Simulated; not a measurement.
Values are calculated unless marked as measured or tabulated.
Correlation energies from several functionals, in hartree. Species: C2+ [He] 2s2; Rb [Kr] 5s1. Code: a radial shooting solver on a logarithmic mesh with Libxc functionals. Model: non-relativistic Kohn-Sham, r2SCAN, spin-polarised, spherical densities, point nucleus; meta-GGA in the generalised Kohn-Sham scheme. Every spin shell is full or empty, so the densities are truly spherical. Functionals are evaluated on that one density, not self-consistently.

PW92: C2+ -0.27396; Rb -3.3448
Wigner: C2+ -0.19951; Rb -1.9271
Chachiyo: C2+ -0.26811; Rb -3.2971
PBE: C2+ -0.096318; Rb -1.8002
PBEsol: C2+ -0.11837; Rb -2.0558
LYP: C2+ -0.11431; Rb -1.7821
P86: C2+ -0.10826; Rb -2.0503
AM05: C2+ -0.24036; Rb -3.0925
OP (B88): C2+ -0.12170; Rb -1.7201
TPSS: C2+ -0.097988; Rb -1.8021
revTPSS: C2+ -0.10299; Rb -1.8292
SCAN: C2+ -0.095894; Rb -1.7966
r2SCAN: C2+ -0.096168; Rb -1.8112

Timing: of two timed runs behind this, the shorter needed 0.09 s of wall time and the longer 0.24 s, on one thread (processor not recorded).
